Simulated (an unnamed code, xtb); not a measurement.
One start, two levels: CH8OSi2 (intended: SMILES OC[SiH2][SiH3]), all coordinates scaled by 1.20.

```xyz
12

O     -0.0897    -1.9335     2.4381
C     -0.3168    -0.4822     1.6230
Si     0.4784    -0.6395    -0.4713
Si     0.1358     1.7025    -1.7262
H     -0.9294    -2.6802     2.0420
H     -1.6105    -0.1533     1.5916
H      0.3485     0.4804     2.2579
H     -0.3941    -1.9042    -1.3386
H      2.1974    -1.0340    -0.4206
H      1.0057     2.9651    -0.8531
H      0.7588     1.5838    -3.3727
H     -1.5840     2.0948    -1.7703
```
Charge 0, spin multiplicity 1.

With GFN2-xTB (xtb) the first stationary point (very flat minimum (lowest mode 16 cm⁻¹; its symmetry is not resolved)) lies 584.0 kJ/mol below the start; the intended bonds are there; point group C1.

What does PBE0/def2-TZVP, restricted in the unnamed code give from the same start?

The same connectivity: the first stationary point (minimum) lies 617.6 kJ/mol below the start; the intended bonds are there; point group C1.
Bonds (Å): O1–C2 1.420, O1–H5 0.961, C2–Si3 1.900, C2–H6 1.099, C2–H7 1.093, Si3–Si4 2.345, Si3–H8 1.494, Si3–H9 1.489, Si4–H10 1.489, Si4–H11 1.488, Si4–H12 1.489; angles (°): C2–O1–H5 108.5, O1–C2–Si3 112.8, O1–C2–H6 111.6, O1–C2–H7 106.3, Si3–C2–H6 110.4, Si3–C2–H7 109.2, H6–C2–H7 106.3, C2–Si3–Si4 112.4, C2–Si3–H8 107.6, C2–Si3–H9 109.8, Si4–Si3–H8 109.2, Si4–Si3–H9 110.0, H8–Si3–H9 107.6, Si3–Si4–H10 110.5 (the first ones only).  Bonds are judged by distance (1.2 times the sum of covalent radii, 1.32 for bridging hydrogen, 1.5 where pieces are held stiffly; atoms across a flat four-ring of two O, N, S or halogen bridges, and doubly bridged s-block atoms, are not joined).
